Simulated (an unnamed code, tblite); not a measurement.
Cost and result up the ladder for `CO[Si](CCC(F)(F)C(F)(F)C(F)(F)C(F)(F)F)(OC)OC` (35 atoms). The state is a singlet with charge 0. Geometry: PBE-D4/def2-SVP.

```xyz
35

C    -3.428   -0.496   -1.954
O    -2.541    0.369   -1.266
Si   -0.976    0.722   -1.719
C     0.268   -0.549   -1.135
C     0.329   -0.633    0.395
C     1.347   -1.652    0.871
F     1.069   -2.886    0.337
F     2.607   -1.315    0.458
C     1.400   -1.878    2.415
F     0.218   -2.425    2.804
F     2.397   -2.761    2.685
C     1.635   -0.594    3.271
F     0.475    0.113    3.316
F     2.591    0.178    2.698
C     2.075   -0.874    4.744
F     3.340   -1.312    4.785
F     1.270   -1.791    5.308
F     1.990    0.267    5.448
O    -0.545    2.134   -0.945
C    -1.335    3.313   -0.933
O    -1.016    0.860   -3.387
C     0.098    1.155   -4.207
H    -4.458   -0.313   -1.585
H    -3.408   -0.321   -3.052
H    -3.185   -1.568   -1.768
H     1.271   -0.291   -1.537
H     0.002   -1.537   -1.567
H     0.590    0.355    0.822
H    -0.657   -0.915    0.817
H    -0.882    4.034   -0.223
H    -1.375    3.793   -1.937
H    -2.378    3.104   -0.609
H    -0.253    1.284   -5.251
H     0.611    2.094   -3.898
H     0.853    0.335   -4.201
```

The unnamed code on 2 threads of AMD EPYC 7R13 on a shared host and a share (18 GiB) of an NVIDIA H100 80GB HBM3; xTB runs through tblite. Times are rough, summed over both states, and most runs start from the orbitals of an earlier one. PBE0-D4/def2-TZVP serves as the yardstick here, not as an exact answer. The other state is a doublet.

The xTB rows come from tblite. Single mean-field runs in def2-TZVP are fitted with def2-universal-jkfit. HOMO above LUMO, or a gap near zero within one spin, warns that the state may not be the lowest or that an electron is smeared out.

Raw xTB energies of ions are shifted by several eV.

| level | functions | wall time | vertical IE (eV) | difference from PBE0-D4/def2-TZVP (eV) | remarks |
| --- | --- | --- | --- | --- | --- |
| GFN2-xTB | 106 | – | 13.86 | 3.95 | – |
| GFN1-xTB | 119 | – | 14.54 | 4.63 | – |
| PBE-D4/def2-TZVP (with forces) | 766 | 18 s | 9.08 | -0.83 | gap within one spin near zero (+1 doublet) |
| HF/def2-TZVP (with forces) | 766 | 23 s | 9.57 | -0.34 | – |
| PBE0-D4/def2-TZVP | 766 | 25 s | 9.91 | 0.00 | – |
